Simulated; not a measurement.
A saddle search that did not converge.

in.yaml

```yaml
crystal:
  periodic: [false, false, false]
  atoms:
    - {symbol: F, position_ang: [-0.224113, -1.348099, -1.911939]}
    - {symbol: C, position_ang: [0.168224, -0.161218, -0.894946]}
    - {symbol: C, position_ang: [-0.358608, -0.390010, 0.447272]}
    - {symbol: H, position_ang: [0.073462, 0.713353, 1.167101]}
    - {symbol: Br, position_ang: [0.726530, 2.325676, 2.144511]}
    - {symbol: H, position_ang: [-0.256668, 0.703918, -1.414654]}
    - {symbol: H, position_ang: [1.260544, -0.179291, -0.969668]}
    - {symbol: H, position_ang: [0.066038, -1.274597, 0.939342]}
    - {symbol: H, position_ang: [-1.455408, -0.389631, 0.492882]}
basis:
  gaussian: {orbitals: def2-SVPD}
total_charge: -1
hamiltonian: {xc: pbe0, dispersion: d4}
saddle:
  f_tol: 0.03
  max_steps: 150
  mode_guess:
    - [-0.2435, -0.7365, -0.6311]
    - [0.2435, 0.7365, 0.6311]
    - [-0.3116, -0.7958, -0.5192]
    - [0.6389, 1.6039, 1.0090]
    - [-0.3273, -0.8080, -0.4898]
    - [0.0000, 0.0000, 0.0000]
    - [0.0000, 0.0000, 0.0000]
    - [0.0000, 0.0000, 0.0000]
    - [0.0000, 0.0000, 0.0000]
```

An equivalent command:

```bash
dft run in.yaml --threads 8 --pin off --events-out ev --progress --plain
```

The run's output:

```
Functional definition: PBE0
  name "PBE0"
  cite "Adamo & Barone, J. Chem. Phys. 110, 6158 (1999) doi:10.1063/1.478522"
  cite "Perdew, Burke & Ernzerhof, Phys. Rev. Lett. 77, 3865 (1996) doi:10.1103/PhysRevLett.77.3865"
  parent pbe
  parameter a = 0.25
  parameter kappa = 0.804
  parameter beta = 0.06672455060314922
  exchange = (1 - a)*pbe_x(kappa = kappa, mu = beta*pi^2/3) + a*exact_x
  correlation = pbe_c(beta = beta)
1518 factors; integrals over basis functions are off by at most 3.1e-4 eV
mean field evaluation 1: about -74893.6900 eV, gradient 2.6e1 eV
mean field evaluation 2: about -74893.0421 eV, gradient 3.2e1 eV
mean field evaluation 4: about -74895.2931 eV, gradient 2.1e0 eV
mean field evaluation 8: about -74895.3124 eV, gradient 1.7e-1 eV
mean field evaluation 16: about -74895.3124 eV, gradient 2.0e-5 eV
mean field -74895.31243412 eV, -2752.3519660878 hartree, gradient 2.0e-5 eV, S^2 0.000000; 0 other end points of the search recorded, 0 dependent functions left out
the calculation of the forces begins
reference -74895.31247351 eV, -2752.3519675354 hartree; 31, 31 occupied and 113, 113 virtual orbitals, 1518 factors
these checks for a lower state are left out or cut short: stability, starts, cluster_reference, orbital_swaps, neighbouring_geometries, increment
1518 factors; integrals over basis functions are off by at most 3.2e-4 eV
mean field -74895.26422385 eV, -2752.3501943930 hartree, gradient 1.4e-6 eV, S^2 0.000000; 0 other end points of the search recorded, 0 dependent functions left out
the calculation of the forces begins
reference -74895.26426330 eV, -2752.3501958427 hartree; 31, 31 occupied and 113, 113 virtual orbitals, 1518 factors
these checks for a lower state are left out or cut short: stability, starts, cluster_reference, orbital_swaps, neighbouring_geometries, increment
1518 factors; integrals over basis functions are off by at most 3.2e-4 eV
mean field -74895.28429782 eV, -2752.3509320979 hartree, gradient 1.4e-6 eV, S^2 0.000000; 0 other end points of the search recorded, 0 dependent functions left out
the calculation of the forces begins
reference -74895.28433726 eV, -2752.3509335474 hartree; 31, 31 occupied and 113, 113 virtual orbitals, 1518 factors
saddle step   1: F+E_penalty+E_count = -74895.42805661 eV  max|allowed force component| = 2.374e0 eV/Å  curvature = -0.9168 eV/Å²  mode residual = 6.05e0 eV/Å²  Δτ_max = 0.0000 Å  (1 rotations, 3 force calls, 70 SCF iters)  cluster: 3 rotations left out, max|force component along them| = 1.369e-7 eV/Å
saddle step   2: F+E_penalty+E_count = -74894.60488752 eV  max|allowed force component| = 2.282e0 eV/Å  curvature = -3.6900 eV/Å²  mode residual = 7.20e0 eV/Å²  Δτ_max = 0.1868 Å  (1 rotations, 3 force calls, 78 SCF iters)  cluster: 3 rotations left out, max|force component along them| = 6.860e-8 eV/Å
saddle step   3: F+E_penalty+E_count = -74893.83262758 eV  max|allowed force component| = 2.247e0 eV/Å  curvature = -1.8452 eV/Å²  mode residual = 7.90e0 eV/Å²  Δτ_max = 0.2000 Å  (1 rotations, 3 force calls, 78 SCF iters)  cluster: 3 rotations left out, max|force component along them| = 4.192e-8 eV/Å
saddle step   4: F+E_penalty+E_count = -74893.84966336 eV  max|allowed force component| = 1.119e0 eV/Å  curvature = -3.3219 eV/Å²  mode residual = 2.55e0 eV/Å²  Δτ_max = 0.1570 Å  (1 rotations, 3 force calls, 75 SCF iters)  cluster: 3 rotations left out, max|force component along them| = 2.182e-8 eV/Å
saddle step   5: F+E_penalty+E_count = -74893.76971086 eV  max|allowed force component| = 6.550e-1 eV/Å  curvature = -1.7988 eV/Å²  mode residual = 3.70e0 eV/Å²  Δτ_max = 0.1333 Å  (1 rotations, 3 force calls, 77 SCF iters)  cluster: 3 rotations left out, max|force component along them| = 5.655e-8 eV/Å
saddle step   6: F+E_penalty+E_count = -74893.74812486 eV  max|allowed force component| = 3.260e-1 eV/Å  curvature = -0.7964 eV/Å²  mode residual = 4.11e0 eV/Å²  Δτ_max = 0.0763 Å  (1 rotations, 3 force calls, 77 SCF iters)  cluster: 3 rotations left out, max|force component along them| = 4.313e-8 eV/Å
[...]
saddle step  40: F+E_penalty+E_count = -74893.01832265 eV  max|allowed force component| = 4.988e-2 eV/Å  curvature = -0.0357 eV/Å²  mode residual = 8.54e-2 eV/Å²  Δτ_max = 0.0446 Å  (0 rotations, 3 force calls, 50 SCF iters)  cluster: 3 rotations left out, max|force component along them| = 6.123e-8 eV/Å
saddle step  41: F+E_penalty+E_count = -74893.01590511 eV  max|allowed force component| = 4.846e-2 eV/Å  curvature = -0.0346 eV/Å²  mode residual = 6.27e-2 eV/Å²  Δτ_max = 0.0443 Å  (1 rotations, 4 force calls, 71 SCF iters)  cluster: 3 rotations left out, max|force component along them| = 5.955e-8 eV/Å
saddle step  42: F+E_penalty+E_count = -74893.01354990 eV  max|allowed force component| = 4.707e-2 eV/Å  curvature = -0.0330 eV/Å²  mode residual = 7.68e-2 eV/Å²  Δτ_max = 0.0441 Å  (0 rotations, 3 force calls, 50 SCF iters)  cluster: 3 rotations left out, max|force component along them| = 6.267e-8 eV/Å
saddle step  43: F+E_penalty+E_count = -74893.01125301 eV  max|allowed force component| = 4.572e-2 eV/Å  curvature = -0.0315 eV/Å²  mode residual = 6.82e-2 eV/Å²  Δτ_max = 0.0437 Å  (1 rotations, 4 force calls, 69 SCF iters)  cluster: 3 rotations left out, max|force component along them| = 6.377e-8 eV/Å
saddle step  44: F+E_penalty+E_count = -74893.00901184 eV  max|allowed force component| = 4.442e-2 eV/Å  curvature = -0.0299 eV/Å²  mode residual = 8.45e-2 eV/Å²  Δτ_max = 0.0435 Å  (0 rotations, 3 force calls, 50 SCF iters)  cluster: 3 rotations left out, max|force component along them| = 6.416e-8 eV/Å
saddle step  45: F+E_penalty+E_count = -74893.00682375 eV  max|allowed force component| = 4.317e-2 eV/Å  curvature = -0.0287 eV/Å²  mode residual = 5.99e-2 eV/Å²  Δτ_max = 0.0432 Å  (1 rotations, 4 force calls, 71 SCF iters)  cluster: 3 rotations left out, max|force component along them| = 6.461e-8 eV/Å
saddle step  46: F+E_penalty+E_count = -74893.00468693 eV  max|allowed force component| = 4.195e-2 eV/Å  curvature = -0.0278 eV/Å²  mode residual = 8.11e-2 eV/Å²  Δτ_max = 0.0430 Å  (0 rotations, 3 force calls, 50 SCF iters)  cluster: 3 rotations left out, max|force component along them| = 6.568e-8 eV/Å
saddle step  47: F+E_penalty+E_count = -74893.00259890 eV  max|allowed force component| = 4.074e-2 eV/Å  curvature = -0.0272 eV/Å²  mode residual = 6.70e-2 eV/Å²  Δτ_max = 0.0427 Å  (1 rotations, 4 force calls, 69 SCF iters)  cluster: 3 rotations left out, max|force component along them| = 6.610e-8 eV/Å
saddle step  48: F+E_penalty+E_count = -74893.00055843 eV  max|allowed force component| = 3.954e-2 eV/Å  curvature = -0.0266 eV/Å²  mode residual = 8.56e-2 eV/Å²  Δτ_max = 0.0424 Å  (0 rotations, 3 force calls, 50 SCF iters)  cluster: 3 rotations left out, max|force component along them| = 6.616e-8 eV/Å
saddle step  49: F+E_penalty+E_count = -74892.99856397 eV  max|allowed force component| = 3.833e-2 eV/Å  curvature = -0.0262 eV/Å²  mode residual = 5.31e-2 eV/Å²  Δτ_max = 0.0421 Å  (1 rotations, 4 force calls, 70 SCF iters)  cluster: 3 rotations left out, max|force component along them| = 6.668e-8 eV/Å
saddle step  50: F+E_penalty+E_count = -74892.99661476 eV  max|allowed force component| = 3.714e-2 eV/Å  curvature = -0.0256 eV/Å²  mode residual = 7.61e-2 eV/Å²  Δτ_max = 0.0419 Å  (0 rotations, 3 force calls, 50 SCF iters)  cluster: 3 rotations left out, max|force component along them| = 6.770e-8 eV/Å
saddle step  51: F+E_penalty+E_count = -74892.99470873 eV  max|allowed force component| = 3.595e-2 eV/Å  curvature = -0.0249 eV/Å²  mode residual = 6.42e-2 eV/Å²  Δτ_max = 0.0415 Å  (1 rotations, 4 force calls, 70 SCF iters)  cluster: 3 rotations left out, max|force component along them| = 6.707e-8 eV/Å
saddle step  52: F+E_penalty+E_count = -74892.99284557 eV  max|allowed force component| = 3.477e-2 eV/Å  curvature = -0.0240 eV/Å²  mode residual = 8.25e-2 eV/Å²  Δτ_max = 0.0412 Å  (0 rotations, 3 force calls, 50 SCF iters)  cluster: 3 rotations left out, max|force component along them| = 6.595e-8 eV/Å
saddle step  53: F+E_penalty+E_count = -74892.99102402 eV  max|allowed force component| = 3.362e-2 eV/Å  curvature = -0.0230 eV/Å²  mode residual = 4.70e-2 eV/Å²  Δτ_max = 0.0409 Å  (1 rotations, 4 force calls, 70 SCF iters)  cluster: 3 rotations left out, max|force component along them| = 6.541e-8 eV/Å
saddle step  54: F+E_penalty+E_count = -74892.98924365 eV  max|allowed force component| = 3.252e-2 eV/Å  curvature = -0.0218 eV/Å²  mode residual = 7.06e-2 eV/Å²  Δτ_max = 0.0406 Å  (0 rotations, 3 force calls, 50 SCF iters)  cluster: 3 rotations left out, max|force component along them| = 6.570e-8 eV/Å
saddle step  55: F+E_penalty+E_count = -74892.98750236 eV  max|allowed force component| = 3.145e-2 eV/Å  curvature = -0.0207 eV/Å²  mode residual = 6.05e-2 eV/Å²  Δτ_max = 0.0403 Å  (1 rotations, 4 force calls, 70 SCF iters)  cluster: 3 rotations left out, max|force component along them| = 6.541e-8 eV/Å
saddle step  56: F+E_penalty+E_count = -74892.98579962 eV  max|allowed force component| = 3.044e-2 eV/Å  curvature = -0.0195 eV/Å²  mode residual = 7.91e-2 eV/Å²  Δτ_max = 0.0400 Å  (0 rotations, 3 force calls, 50 SCF iters)  cluster: 3 rotations left out, max|force component along them| = 6.515e-8 eV/Å
saddle search: the rotation starts from a random direction (saddle.seed = 0)
saddle step  57: F+E_penalty+E_count = -74892.98413387 eV  max|allowed force component| = 2.946e-2 eV/Å  curvature = -0.0188 eV/Å²  mode residual = 4.08e-2 eV/Å²  Δτ_max = 0.0397 Å  (17 rotations, 25 force calls, 373 SCF iters)  cluster: 3 rotations left out, max|force component along them| = 6.712e-8 eV/Å
Error: the saddle search stopped after 57 steps at a force within `saddle.f_tol`, on a geometry that it can call neither a saddle nor a minimum. The deciding curvature is -0.019 ± 0.004 eV/Å² (`saddle.curvature_tol` = 5.0e-2) with a residual of 4.08e-2 eV/Å² (`saddle.rotation.residual_tol` = 1.0e-1); the other curvature read beside it is +0.008 ± 0.043 eV/Å². A curvature within its tolerance of zero comes of noisy forces (tighten `saddle.dr2_threshold` and, under a hybrid functional on plane waves, `saddle.exx_energy_threshold`; in a Gaussian basis set `accuracy: high`), of a flat stretch of a valley (tighten `saddle.f_tol`), or of solves that end off the electron count, as they can under `cold` smearing where the levels leave a gap (set `scf.occupations.method` to `fixed`, `gaussian`, `fermi_dirac` or, not under a hybrid functional, `methfessel_paxton`). For a residual above its tolerance raise `saddle.rotation.max_rotations` and `saddle.rotation.max_unguided_rotations`, or loosen `saddle.rotation.residual_tol` where the forces' noise keeps it out of reach. The ± is a reading's asymmetry, taken as the error of a positive curvature. Such a curvature stays undecided where it or the other curvature read, less its own ±, is not over `saddle.curvature_tol`. A negative one must be confirmed at half of `saddle.amplitude`, with the atoms moved between the exchange–correlation grid's points (not under `hamiltonian.xc: hf`) and by an estimate at the nearby stationary point. Where `saddle.amplitude` is far under its default, raise it towards the default first. Otherwise see `saddle.amplitude`. From 39 of its steps this search moved with no negative curvature along its mode to follow. A search started from a geometry of this one does not count those moves and, where it converges, warns only of its own. With `saddle.order_check` unset, a search from the last step can check the order less strictly than this one. `saddle.order_check: true` asks for the full check and warns where it cannot tell
F+E_penalty+E_count at the last step = -74892.98413387 eV
to start another search from the last step: its geometry and its mode (saddle.mode_guess, Cartesian), with saddle.order_check: true (the message says why):
  atoms:
    - { symbol: F, position_ang: [0.55495403, -2.13188206, -6.13627288] }
    - { symbol: C, position_ang: [-0.29942176, -0.96541042, -0.89376685] }
    - { symbol: C, position_ang: [-0.82876523, -1.27813076, 0.28730348] }
    - { symbol: H, position_ang: [1.36477775, 4.05604044, 3.39765591] }
    - { symbol: Br, position_ang: [1.47541594, 4.83784853, 4.58352305] }
    - { symbol: H, position_ang: [-0.85000497, -0.38962709, -1.64079472] }
    - { symbol: H, position_ang: [0.70183635, -1.29104629, -1.18387925] }
    - { symbol: H, position_ang: [-0.27941491, -1.87192083, 1.02268669] }
    - { symbol: H, position_ang: [-1.83937620, -0.96577052, 0.56344557] }
  mode_guess:
    - [0.04342062, -0.27473685, -0.69436609]
    - [-0.02395958, -0.02084721, 0.04022605]
    - [-0.05759623, -0.09639263, 0.00515411]
    - [0.13933423, 0.36034488, 0.23916635]
    - [0.05969836, 0.25919765, 0.31304459]
    - [-0.01132446, 0.01444041, 0.05788831]
    - [-0.00753955, 0.01233719, 0.05906063]
    - [-0.07100694, -0.12711776, -0.01002681]
    - [-0.07102646, -0.12722569, -0.01014713]
  order_check: true


[the SCF lines of later steps are left out]
```

The lines “mean field evaluation” count trial sets of orbitals through the whole run, from several starts and some on an approximate energy, so they need not fall steadily or lie above the final value.

Hardware: 8 CPU threads, shared host. Wall time about 14 min.
